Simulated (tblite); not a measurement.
C₅H₆ClNO (charge +1 and doublet state).
Cartesian coordinates in Å at the GFN2-xTB level; atoms count from 1:
```xyz
14
C5H6ClNO angstrom
O      3.1342   -1.2075   -0.7887
C      3.0607   -0.1287   -0.3021
N      1.8193    0.4551    0.0559
C      0.6665   -0.1819   -0.1372
C     -0.5763    0.3296    0.1872
C     -1.7548   -0.3904   -0.0410
C     -2.9990    0.1017    0.2753
Cl    -4.4012   -0.7539    0.0035
H      3.9022    0.5358   -0.0715
H      1.8211    1.3839    0.4687
H      0.7676   -1.1679   -0.5830
H     -0.6461    1.3148    0.6302
H     -1.6794   -1.3745   -0.4850
H     -3.1154    1.0836    0.7209
```

Computed with GFN2-xTB (tblite): harmonic, unscaled wavenumbers at the GFN2-xTB geometry, gas phase. The method is semi-empirical: single wavenumbers can be off by several per cent or more. One conformer, not necessarily the lowest. Open shells enter through the occupations alone, without spin polarisation, and single modes of such species can be off by tens of per cent.

Harmonic wavenumbers (cm⁻¹): 78.2, 78.5, 107.8, 201.3, 210.7, 266.4, 282.0, 296.2, 417.4, 499.8, 681.3, 746.7, 776.4, 828.9, 873.9, 903.7, 930.0, 977.1, 987.1, 1140.1, 1201.6, 1221.8, 1236.2, 1248.7, 1262.8, 1331.9, 1369.6, 1492.1, 1546.3, 1783.2, 2898.9, 3025.1, 3028.0, 3062.6, 3077.2, 3348.6.

A = 9454, B = 453.5, C = 432.7 MHz; mass 131.014 u (most abundant isotopes); point group Cs, symmetry number 1; spin multiplicity 2.

Problem. Zero-point energy?

Solution. Half the sum of the wavenumbers: 21709 cm⁻¹ = 62.07 kcal/mol.

Problem. What is S at 400 K and 1 bar for an ideal gas of classical rigid rotors and harmonic oscillators?

Solution. Translation 42.01, rotation 30.42, vibration 31.50, spin (R ln 2) 1.38: S = 105.3 cal/(mol K).

Problem. And Cp and H(400 K) − H(0)?

Solution. Cp = 39.28 cal/(mol K), of which vibrations give 31.33 (their classical limit is 36 R = 71.5); H(400 K) − H(0) = 9.75 kcal/mol without the zero-point energy, 6.57 from vibrations.

Problem. Which modes carry the vibrational entropy at 400 K?

Solution. 78.2 cm⁻¹: 4.51; 78.5 cm⁻¹: 4.51; 107.8 cm⁻¹: 3.88; 201.3 cm⁻¹: 2.67; 210.7 cm⁻¹: 2.59; 266.4 cm⁻¹: 2.15 cal/(mol K); the other 30 give 11.20 together.

Problem. What must be added to the electronic energy to get the Gibbs energy at 400 K and 1 bar?

Solution. ZPE + [H(400 K) − H(0)] − T·S = 62.07 + 9.75 − 42.12 = 29.70 kcal/mol.

Problem. How do the functions run with temperature in this model?

Solution. 
| T (K) | S (cal/(mol K)) | Cp (cal/(mol K)) | H − H(0) (kcal/mol) | G − H(0) (kcal/mol) | ln q(vib) |
| --- | --- | --- | --- | --- | --- |
| 50 | 59.2 | 12.0 | 0.47 | -2.49 | 0.27 |
| 100 | 69.2 | 17.2 | 1.20 | -5.72 | 1.18 |
| 298.15 | 94.9 | 32.1 | 6.11 | -22.17 | 5.46 |
| 373.15 | 102.6 | 37.5 | 8.72 | -29.58 | 7.03 |
| 500 | 114.7 | 45.3 | 13.99 | -43.38 | 9.63 |
| 750 | 135.3 | 55.8 | 26.73 | -74.71 | 14.48 |
| 1000 | 152.3 | 62.3 | 41.55 | -110.71 | 18.91 |

q(vib) and H(0) count from the zero-point level.

Problem. Blend soft modes into free rotors: weight 1/[1 + (100 cm⁻¹/ν̃)⁴] for the oscillator and the rest for a rotor with moment μB/(μ + B), μ = h/(8π²ν), B = 10⁻⁴⁴ kg m². What vibrational entropy results?

Solution. 29.51 cal/(mol K) in place of 31.50, which changes −T·S at 400 K by +0.80 kcal/mol.

Hindered rotation and anharmonicity are outside this model. Other conformers, if any are populated, would add a mixing term that is left out.

Run time: the GFN2-xTB harmonic vibrations run behind this (14 atoms in its input) needed 0.36 s (wall time) on one thread of Arm Neoverse V2. The host was shared with other jobs.
